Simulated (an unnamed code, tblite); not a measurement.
Species of one formula, CH7B8N²⁻ (singlet), each relaxed with PBE0-D4/def2-SVPD in the unnamed code.

The xTB rows come from tblite. B3LYP takes the VWN-RPA correlation. Correlated methods freeze 10 core orbitals. A multiply charged anion in the gas phase is held together partly by the finite basis.

A: At HF/STO-3G, MP2/def2-SVPD, LDA (SPW92)/def2-TZVPD, PBE-D4/def2-TZVPD and others the highest occupied level of the charge -2 singlet lies above zero (up to 3.73 eV). In Hartree–Fock with STO-3G the lack of diffuse functions raises the level. The electron is either unbound and held by the finite basis, or the level is raised by self-interaction error. B: At HF/STO-3G, MP2/def2-SVPD, LDA (SPW92)/def2-TZVPD, PBE-D4/def2-TZVPD and others the highest occupied level of the charge -2 singlet lies above zero (up to 3.74 eV). In Hartree–Fock with STO-3G the lack of diffuse functions raises the level. The electron is either unbound and held by the finite basis, or the level is raised by self-interaction error.

Other spin states weren't relaxed.

A: [closo-1-(CN)B8H7]2- (CH7B8N²⁻)

B: [closo-3-(CN)B8H7]2- (CH₇B₈N²⁻)

Q: Estimate their order by electronic energy at PBE0-D4/def2-TZVPD, counted from the lowest.

A: A (0.0) < B (12.4), in kJ/mol.

Q: Do the other levels pick the same lowest one?

A: All that were run do. Energies above each level's lowest (kJ/mol):

```csv
level,A,B
GFN1-xTB,0.0,13.3
GFN2-xTB,0.0,14.9
HF/STO-3G,0.0,11.3
HF/def2-SVPD,0.0,9.2
LDA (SPW92)/def2-TZVPD,0.0,15.2
PBE-D4/def2-TZVPD,0.0,14.0
BLYP-D4/def2-TZVPD,0.0,13.6
r2SCAN-D4/def2-TZVPD,0.0,14.0
B3LYP-D4/def2-TZVPD,0.0,12.6
PBE0-D4/def2-TZVPD,0.0,12.4
RPA@PBE/def2-SVPD,0.0,9.4
MP2/def2-SVPD,0.0,10.8
```
Point groups (tolerance 0.1 Å): A Cs, B Cs.

Cost (inputs of 17 atoms), wall time on Intel Xeon Platinum 8581C: BLYP-D4/def2-TZVPD single point in the unnamed code (2 runs), 7.5 to 8 s each on 4 threads; r2SCAN-D4/def2-TZVPD single point in the unnamed code (2 runs), 9 to 9.5 s each on 4 threads; PBE0-D4/def2-TZVPD single point in the unnamed code (2 runs), 12 to 16 s each on 4 threads. Each time covers all that its run computed. The hosts were shared with other jobs. The unnamed code was a development build.
